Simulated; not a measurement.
Species: Pa. Configuration: [Rn] 5f2 6d1 7s2. All-electron calculation, scalar-relativistic Kohn-Sham, exchange-only B88, spin-unpolarised, spherical densities, point nucleus. Program: a radial shooting solver on a logarithmic mesh with Libxc functionals.

Unscreened Slater integrals over Kohn-Sham orbitals (eV). Empty in this configuration: 7p.

integral     value
F0(5f,5f)   15.507
F2(5f,5f)   7.4042
F4(5f,5f)   4.7333
F6(5f,5f)   3.4390
F0(5f,6d)   9.0579
F2(5f,6d)   3.0279
F4(5f,6d)   1.6560
G1(5f,6d)   2.2755
G3(5f,6d)   1.5384
G5(5f,6d)   1.1153
F0(5f,7s)   7.3061
G3(5f,7s)  0.62135
F0(5f,6p)   13.905
F2(5f,6p)   6.4974
G2(5f,6p)   4.9150
G4(5f,6p)   3.5071
F0(5f,7p)   4.7553
F2(5f,7p)  0.73036
G2(5f,7p)  0.20799
G4(5f,7p)  0.17462
F0(6d,6d)   7.1996
F2(6d,6d)   3.6044
F4(6d,6d)   2.3320
F0(6d,7s)   6.3214
G2(6d,7s)   2.5681
F0(6d,6p)   8.9289
F2(6d,6p)   3.7886
G1(6d,6p)   3.8384
G3(6d,6p)   2.3851
F0(6d,7p)   4.4501
F2(6d,7p)   1.6007
G1(6d,7p)   1.2501
G3(6d,7p)  0.83574
F0(7s,7s)   5.8286
F0(7s,6p)   7.2257
G1(7s,6p)  0.66458
F0(7s,7p)   4.3114
G1(7s,7p)   2.1149
F0(6p,6p)   13.122
F2(6p,6p)   7.1561
F0(6p,7p)   4.7257
F2(6p,7p)  0.84227
G0(6p,7p)  0.12745
G2(6p,7p)  0.17272
F0(7p,7p)   3.6132
F2(7p,7p)   1.8787

Derived for the open shells (J is the average intra-shell exchange parameter used in DFT+U). 5f: F4/F2 = 0.639, F6/F2 = 0.464, J = (286 F2 + 195 F4 + 250 F6)/6435 = 0.6061 eV. 6d: Racah B = F2/49 - 5 F4/441 = 0.04712 eV, C = 35 F4/441 = 0.1851 eV, C/B = 3.93, F4/F2 = 0.647, J = (F2 + F4)/14 = 0.4240 eV.

Run time: the run behind this took 0.19 s of wall time on one thread (processor not recorded).
